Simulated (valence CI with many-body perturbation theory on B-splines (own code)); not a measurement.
# E1 line list for Pa⁸⁵⁺

Level of theory: relativistic CI+MBPT: four valence electrons over a frozen Dirac-Fock core [He], radial functions for each j: 11 s, 11 p, 10 d, 8 f, 5 g, 2 h, with the one-electron correlation potential Σ1, the two-electron term Σ2, the three-electron term Σ3, Breit, model QED; selected CI, second order for the rest, scaled by the run's own slope (own B-spline code, finite nucleus).

No measured spectrum was set against this ion. As an estimate, large intervals hold to a few tenths of a per cent, small ones and those within an open d or f shell to about a per cent. Among the levels kept, up to 960 cm⁻¹ of a level comes from second order outside the variational space, and about a tenth of that is noise between levels of different J, which matters for small intervals.

Lines 201 to 250 of 584 in falling wavelength, among levels below 201940 × 10³ cm⁻¹, chosen from the strongest by gf and those to the six lowest levels. Wavelengths and rates use the calculated energies. Electric multipoles are in the length gauge, E1 and E2 with the static RPA response of the core. Weak lines are less certain than strong ones. Lines between different terms over intervals too small for the method are left out, as are lines whose strength nearly cancels. The highest levels of a list are the least certain.

Levels are named by their leading jj configuration (3d3/2^4 stands for four electrons in 3d with j = 3/2), which in mixed levels can hold well under half, so a name can repeat and another be missing. Letters in brackets count levels of one name in rising energy.

```csv
λ vac (nm),Upper,Lower,A (s⁻¹),S (a.u.) with core polarisation,S without
0.2890,(2s 2p1/2 2p3/2 3d5/2) J=4 [c],(2s^2 2p1/2 3d5/2) J=3,8.59e+13,9.21e-03,9.22e-03
0.2890,(2s 2p1/2 2p3/2 3d5/2) J=3 [c],(2s^2 2p1/2 3d5/2) J=2,8.67e+13,7.23e-03,7.24e-03
0.2890,(2p1/2^2 2p3/2 3p3/2) J=1,(2s 2p1/2^2 3p3/2) J=1,6.42e+13,2.29e-03,2.30e-03
0.2890,(2s 2p3/2^3) J=1,(2s^2 2p3/2^2) J=0,5.14e+13,1.84e-03,1.84e-03
0.2889,(2p3/2^4) J=0,(2s 2p3/2^3) J=1,3.20e+14,3.81e-03,3.81e-03
0.2888,(2p1/2^2 2p3/2 3d5/2) J=2,(2s 2p1/2^2 3d5/2) J=2,5.87e+13,3.49e-03,3.49e-03
0.2888,(2s 2p1/2 2p3/2 3p3/2) J=3 [c],(2s^2 2p1/2 3p3/2) J=2,9.32e+13,7.75e-03,7.76e-03
0.2887,(2p1/2^2 2p3/2 3p3/2) J=1,(2s 2p1/2^2 3p3/2) J=2,1.77e+13,6.30e-04,6.31e-04
0.2887,(2p1/2^2 2p3/2 3p3/2) J=3,(2s 2p1/2^2 3p3/2) J=2,7.71e+13,6.41e-03,6.42e-03
0.2885,(2p1/2^2 2p3/2 3d5/2) J=4,(2s 2p1/2^2 3d5/2) J=3,6.49e+13,6.93e-03,6.93e-03
0.2883,(2s 2p1/2 2p3/2 3d3/2) J=2 [c],(2s^2 2p1/2 3d3/2) J=2,1.04e+14,6.12e-03,6.13e-03
0.2882,(2p1/2 2p3/2^3) J=1,(2s 2p1/2 2p3/2^2) J=0,2.60e+13,9.22e-04,9.23e-04
0.2881,(2s 2p1/2 2p3/2 3d3/2) J=2 [d],(2s^2 2p1/2 3d3/2) J=1,9.19e+13,5.43e-03,5.43e-03
0.2881,(2p1/2^2 2p3/2 3d3/2) J=2,(2s 2p1/2^2 3d3/2) J=2,4.02e+13,2.37e-03,2.38e-03
0.2881,(2s 2p1/2 2p3/2 3d3/2) J=3 [c],(2s^2 2p1/2 3d3/2) J=2,8.82e+13,7.28e-03,7.29e-03
0.2881,(2s 2p1/2 2p3/2 3d3/2) J=1 [d],(2s^2 2p1/2 3d3/2) J=1,9.37e+13,3.32e-03,3.32e-03
0.2881,(2s 2p1/2 2p3/2 3p1/2) J=0,(2s^2 2p1/2 3p1/2) J=1,1.11e+14,1.32e-03,1.32e-03
0.2881,(2s 2p1/2 2p3/2 3p1/2) J=1 [b],(2s^2 2p1/2 3p1/2) J=1,1.09e+14,3.85e-03,3.86e-03
0.2880,(2s 2p1/2 2p3/2 3s) J=1 [b],(2s^2 2p1/2 3s) J=1,8.23e+13,2.91e-03,2.91e-03
0.2880,(2s 2p1/2 2p3/2 3s) J=0,(2s^2 2p1/2 3s) J=1,1.11e+14,1.31e-03,1.31e-03
0.2880,(2s 2p1/2 2p3/2 3p1/2) J=2 [c],(2s^2 2p1/2 3p1/2) J=1,1.00e+14,5.92e-03,5.93e-03
0.2879,(2s 2p1/2 2p3/2 3p1/2) J=1 [c],(2s^2 2p1/2 3p1/2) J=0,1.06e+14,3.73e-03,3.74e-03
0.2878,(2s 2p1/2 2p3/2 3d5/2) J=2 [c],(2s^2 2p1/2 3d5/2) J=3,1.06e+13,6.24e-04,6.24e-04
0.2878,(2s 2p1/2 2p3/2 3s) J=1 [b],(2s^2 2p1/2 3s) J=0,2.40e+13,8.48e-04,8.49e-04
0.2878,(2s 2p1/2 2p3/2 3d5/2) J=3 [d],(2s^2 2p1/2 3d5/2) J=3,1.00e+14,8.23e-03,8.24e-03
0.2877,(2p1/2^2 2p3/2 3d3/2) J=2,(2s 2p1/2^2 3d3/2) J=1,3.55e+13,2.09e-03,2.09e-03
0.2877,(2s 2p1/2 2p3/2 3p3/2) J=0 [b],(2s^2 2p1/2 3p3/2) J=1,1.17e+14,1.38e-03,1.38e-03
0.2876,(2p1/2^2 2p3/2 3p1/2) J=1,(2s 2p1/2^2 3p1/2) J=0,5.26e+13,1.85e-03,1.85e-03
0.2875,(2p1/2^2 2p3/2 3d5/2) J=3,(2s 2p1/2^2 3d5/2) J=2,2.93e+13,2.41e-03,2.41e-03
0.2875,(2s 2p1/2 2p3/2 3d3/2) J=1 [c],(2s^2 2p1/2 3d3/2) J=2,1.01e+14,3.55e-03,3.55e-03
0.2875,(2p1/2^2 2p3/2 3d3/2) J=3,(2s 2p1/2^2 3d3/2) J=2,6.64e+13,5.45e-03,5.45e-03
0.2875,(2p1/2^2 2p3/2 3p1/2) J=2,(2s 2p1/2^2 3p1/2) J=1,7.78e+13,4.56e-03,4.57e-03
0.2874,(2p1/2^2 2p3/2 3p1/2) J=1,(2s 2p1/2^2 3p1/2) J=1,2.66e+13,9.35e-04,9.35e-04
0.2874,(2p1/2^2 2p3/2 3d5/2) J=2,(2s 2p1/2^2 3d5/2) J=3,1.82e+13,1.07e-03,1.07e-03
0.2873,(2s 2p1/2 2p3/2 3d5/2) J=2 [d],(2s^2 2p1/2 3d5/2) J=3,9.90e+13,5.79e-03,5.80e-03
0.2873,(2s 2p1/2 2p3/2 3d3/2) J=0 [b],(2s^2 2p1/2 3d3/2) J=1,1.13e+14,1.32e-03,1.32e-03
0.2873,(2s 2p1/2 2p3/2 3d5/2) J=2 [c],(2s^2 2p1/2 3d5/2) J=2,8.47e+13,4.95e-03,4.96e-03
0.2873,(2s 2p1/2 2p3/2 3p3/2) J=2 [d],(2s^2 2p1/2 3p3/2) J=2,9.40e+13,5.50e-03,5.51e-03
0.2872,(2s 2p1/2 2p3/2 3s) J=1 [c],(2s^2 2p1/2 3s) J=1,2.64e+13,9.25e-04,9.26e-04
0.2872,(2s 2p1/2 2p3/2 3p3/2) J=1 [c],(2s^2 2p1/2 3p3/2) J=1,7.59e+13,2.66e-03,2.66e-03
0.2871,(2s 2p1/2 2p3/2 3d5/2) J=1 [c],(2s^2 2p1/2 3d5/2) J=2,9.39e+13,3.29e-03,3.29e-03
0.2871,(2s 2p1/2 2p3/2 3s) J=2 [c],(2s^2 2p1/2 3s) J=1,9.78e+13,5.71e-03,5.72e-03
0.2871,(2s 2p1/2 2p3/2 3p3/2) J=1 [c],(2s^2 2p1/2 3p3/2) J=2,2.63e+13,9.21e-04,9.22e-04
0.2870,(2p1/2^2 2p3/2 3d3/2) J=1,(2s 2p1/2^2 3d3/2) J=2,1.47e+13,5.14e-04,5.15e-04
0.2869,(2s 2p1/2 2p3/2 3s) J=1 [c],(2s^2 2p1/2 3s) J=0,7.63e+13,2.67e-03,2.67e-03
0.2869,(2s 2p1/2 2p3/2^2) J=0,(2s^2 2p1/2 2p3/2) J=1,8.24e+13,9.61e-04,9.62e-04
0.2868,(2s 2p1/2 2p3/2 3d5/2) J=2 [d],(2s^2 2p1/2 3d5/2) J=2,8.10e+12,4.71e-04,4.72e-04
0.2867,(2p1/2^2 2p3/2 3d3/2) J=1,(2s 2p1/2^2 3d3/2) J=1,6.75e+13,2.35e-03,2.36e-03
0.2866,(2s 2p1/2 2p3/2 3p3/2) J=1 [d],(2s^2 2p1/2 3p3/2) J=1,2.59e+13,9.03e-04,9.04e-04
0.2865,(2s 2p1/2 2p3/2 3p3/2) J=1 [d],(2s^2 2p1/2 3p3/2) J=2,7.78e+13,2.71e-03,2.71e-03
```

Cost: the calculation behind this took 95 s of wall time on one thread of Arm Neoverse V1. The host was shared, so the time is rough.
